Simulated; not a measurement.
Values are calculated unless marked as measured or tabulated.
Species: Db4+. Configuration: [Rn] 5f14 6d1. Code: a radial shooting solver on a logarithmic mesh with Libxc functionals. Model: scalar-relativistic Kohn-Sham, r2SCAN, spin-polarised, spherical densities, finite nucleus; open shells are filled with parallel spins first (spin-orbit coupling, left out, can overturn this in heavy ions); meta-GGA in the generalised Kohn-Sham scheme; Fermi nuclear charge, rms radius 5.96 fm (estimated from 0.836 A^(1/3) + 0.57 fm).

Normalised radial functions P(r) = r R(r), r in bohr:

r,6s down,6d up
0.001015,0.1122,0.0000
0.001376,0.1295,0.0000
0.00185,0.1459,0.0001
0.002507,0.1598,0.0002
0.003398,0.1671,0.0004
0.004568,0.1627,0.0009
0.006191,0.1396,0.0020
0.008324,0.0923,0.0042
0.01128,0.0143,0.0089
0.01529,-0.0878,0.0181
0.02056,-0.1872,0.0348
0.02786,-0.2411,0.0639
0.03745,-0.1876,0.1058
0.05076,0.0035,0.1559
0.06879,0.2490,0.1871
0.09249,0.3284,0.1542
0.1254,0.0629,0.0194
0.1699,-0.3667,-0.1720
0.2284,-0.3944,-0.2547
0.3096,0.1932,-0.0812
0.4162,0.6553,0.2437
0.564,0.2049,0.3834
0.7644,-0.7553,0.1013
1.028,-1.1603,-0.3914
1.393,-0.8375,-0.7603
1.888,-0.3400,-0.7925
2.538,-0.0776,-0.5570
3.44,-0.0079,-0.2521
4.625,-0.0003,-0.0681
6.267,0.0000,-0.0086

6s down: eigenvalue -124.98 eV, 5 radial nodes at r = 0.0118, 0.0505, 0.131, 0.285, 0.603 bohr, <r> = 1.11 bohr, 90 % of the charge inside 1.57 bohr. 6d up: eigenvalue -38.236 eV, 3 radial nodes at r = 0.129, 0.334, 0.815 bohr, <r> = 1.94 bohr, 90 % of the charge inside 2.84 bohr.

Run time: the run behind this needed 0.28 s on one thread (processor not recorded).
